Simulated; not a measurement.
All-electron atom: neutral meitnerium in [Rn] 5f14 6d7 7s2 (a chosen configuration; the ground configuration is not known).

All-electron calculation, Dirac Kohn-Sham, PBE, spin-unpolarised, spherical densities, point nucleus; open shells are shared between the two j in proportion to 2j + 1. Program: a radial shooting solver on a logarithmic mesh with Libxc functionals.

Energy parts (eV):
total: -1199144.49
kinetic: 1693732.65
electron-nucleus: -3305788.26
Hartree: 431067.77
exchange-correlation: -18156.65

Orbitals (lengths in bohr, moments of r in powers of bohr; <r^-3> diverges for s and p1/2):
| orbital | occ. | eigenvalue (eV) | <r^-3> | <r> |
|---|---|---|---|---|
| 1s1/2 | 2 | -178936.1 | - | 0.01026 |
| 2s1/2 | 2 | -35875.58 | - | 0.04220 |
| 2p1/2 | 2 | -34717.15 | - | 0.03314 |
| 2p3/2 | 4 | -25379.70 | 66660 | 0.04605 |
| 3s1/2 | 2 | -9525.393 | - | 0.1116 |
| 3p1/2 | 2 | -9011.925 | - | 0.1037 |
| 3p3/2 | 4 | -6767.215 | 17880 | 0.1268 |
| 3d3/2 | 4 | -6036.601 | 3232 | 0.1082 |
| 3d5/2 | 6 | -5642.029 | 2203 | 0.1145 |
| 4s1/2 | 2 | -2671.800 | - | 0.2399 |
| 4p1/2 | 2 | -2432.259 | - | 0.2362 |
| 4p3/2 | 4 | -1799.964 | 5169 | 0.2786 |
| 4d3/2 | 4 | -1447.745 | 909.3 | 0.2704 |
| 4d5/2 | 6 | -1343.271 | 598.2 | 0.2818 |
| 4f5/2 | 6 | -880.2052 | 161.1 | 0.2616 |
| 4f7/2 | 8 | -849.8365 | 146.7 | 0.2669 |
| 5s1/2 | 2 | -668.8294 | - | 0.4778 |
| 5p1/2 | 2 | -565.6385 | - | 0.4882 |
| 5p3/2 | 4 | -389.0922 | 1434 | 0.5732 |
| 5d3/2 | 4 | -244.6096 | 225.0 | 0.6110 |
| 5d5/2 | 6 | -219.3860 | 144.7 | 0.6373 |
| 6s1/2 | 2 | -112.1381 | - | 0.9987 |
| 6p1/2 | 2 | -77.2879 | - | 1.080 |
| 5f5/2 | 6 | -51.8909 | 27.07 | 0.7682 |
| 5f7/2 | 8 | -46.9834 | 24.11 | 0.7877 |
| 6p3/2 | 4 | -43.6705 | 251.8 | 1.329 |
| 7s1/2 | 2 | -8.2335 | - | 2.681 |
| 6d3/2 | 2.8 | -7.2784 | 20.97 | 1.889 |
| 6d5/2 | 4.2 | -5.0766 | 11.97 | 2.075 |

The highest occupied level is 6d5/2 at -5.077 eV. Summed over all electrons, <r^2> = 82.34 bohr^2, which gives a Langevin (diamagnetic) susceptibility term of -65.2 x 10^-6 cm^3/mol.

Cost: the run behind this took 0.22 s of wall time on one thread (processor not recorded).
